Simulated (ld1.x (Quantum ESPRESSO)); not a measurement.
# PBE RRKJ dataset for germanium (Ge), scalar-relativistic all-electron reference.

ld1.x (Quantum ESPRESSO) 7.5 input, shortened:

```
&input
   title='Ge', zed=32., rel=1, dft='PBE', iswitch=3,
   config='[Ar] 3d10 4s2 4p2 4d-2'
 /
 &inputp
   pseudotype=2, tm=.false., lloc=-1, rcloc=1.55,
   nlcc=.true., rcore=1.00
 /
3
4S  1  0   2.00   0.00  1.75  1.75  0.0
4P  2  1   2.00   0.00  1.50  1.50  0.0
4D  3  2  -2.00   0.05  1.30  1.30  0.0
 &test
   configts(1)='4s2 4p2'
 /
```

Task: Does the generator finish with these settings?

Result: No. ld1.x (Quantum ESPRESSO) 7.5 stopped with "compute_phi: phi has nodes before r_c": the RRKJ expansion in Bessel functions gave a pseudo-wave with a node inside its radius. Before that it printed "This function has    1 nodes for 0 < r <    1.749".

Time and hardware: the run behind this lasted 0.09 s of wall time on one thread (processor not recorded).
